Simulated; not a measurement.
Trial structure: [SiH2(Me)2]+, multiplicity 4.

```xyz
11

Si     0.0414    -0.5824    -0.5395
C      1.5134     0.6111    -0.0517
C     -1.5103    -0.0816     0.4501
H      0.4405    -1.9767    -0.1450
H     -0.2492    -0.5080    -1.9454
H      1.2376     1.6133    -0.2701
H      2.3888     0.3451    -0.5512
H      1.6663     0.5504     1.0676
H     -2.3492    -0.7366     0.2237
H     -1.8148     0.9173     0.1993
H     -1.3644    -0.1519     1.5623
```
Charge +1, spin multiplicity 4.

Question: Where does a relaxation with PBE0/def2-TZVP, unrestricted as run take it?

Answer: After 44 energy evaluations the energy has fallen by 108.9 kcal/mol and it ends as a complex of CH5Si + CH3 (closest contact H6···H11 2.4 Å, total charge +1). Against the intended bonding: No longer counted as bonds: Si1–C2 (1.96 → 3.13 Å). The end point (C1): minimum of the loosely bound pieces.

Final geometry:
```xyz
11

Si    -0.1780    -0.9479    -1.1144
C      1.7861     0.8240     0.5553
C     -1.5476     0.1163     0.0453
H      0.6204    -1.8048    -0.2075
H     -1.5044    -1.5368    -1.5924
H      1.3970     1.8333     0.6215
H      2.3878     0.5595    -0.3068
H      1.8808     0.2357     1.4595
H     -2.0580    -0.5883     0.6967
H     -2.1670     0.7328    -0.5986
H     -0.6172     0.5760     0.4414
```

At this level the state lies 95.0 kcal/mol above the end found at multiplicity 2. At the end point <S²> = 3.76. Which piece holds the charge and spin is not read from the run. Distances between the pieces and their soft modes are only loosely converged. Bonds are judged by distance (1.2 times the sum of covalent radii, 1.32 for bridging hydrogen, 1.5 where pieces are held stiffly; atoms across a flat four-ring of two O, N, S or halogen bridges, and doubly bridged s-block atoms, are not joined).
